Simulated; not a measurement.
A made-up structure of C₂H₂OTe, singlet:

| atom | x (Å) | y (Å) | z (Å) |
| --- | --- | --- | --- |
| C1 | 1.6877 | 0.1308 | -0.1139 |
| C2 | -0.4784 | -0.7467 | 0.7364 |
| O3 | 0.6305 | -0.2886 | 0.2731 |
| Te4 | -2.1262 | -0.5972 | -0.4117 |
| H5 | 2.6295 | 0.4935 | -0.4451 |
| H6 | -2.3430 | 1.0082 | -0.0389 |

It is relaxed with PBE-D4/def2-SVP and then PBE0-D4/def2-TZVP. Atoms count as bonded within 1.22 times the sum of their covalent radii (H–H: 0.88 Å). The end point is not checked to be a true minimum.

Question: Does its bonding change? (A judgement: the text doesn't fix the answer.)

Answer: The calculation gives: No: no bond forms or breaks.

Where it ends: The first stage lowers the energy by 1.69 eV in 17 steps. It ends as C₂H₂OTe ([CH][O][C][TeH]):
```xyz
6
angstrom
C 1.5872 0.0660 -0.5406
C -0.2998 -1.1409 0.5852
O 0.6217 -0.3857 0.1669
Te -2.2178 -0.3779 0.2385
H 2.0789 0.8203 0.1105
H -1.7702 1.0183 -0.5605
```

Labels in which every atom is bracketed show which atoms are joined, not bond orders.

For scale, one of the runs: PBE0-D4/def2-TZVP relaxation, 155 basis functions, launched by `dft run in.yaml --threads 2 --pin off --events-out ev --progress --plain --max-ram 4352MiB`. The run took about 46 s on 2 CPU threads of an Intel Xeon Platinum 8259CL (shared host).
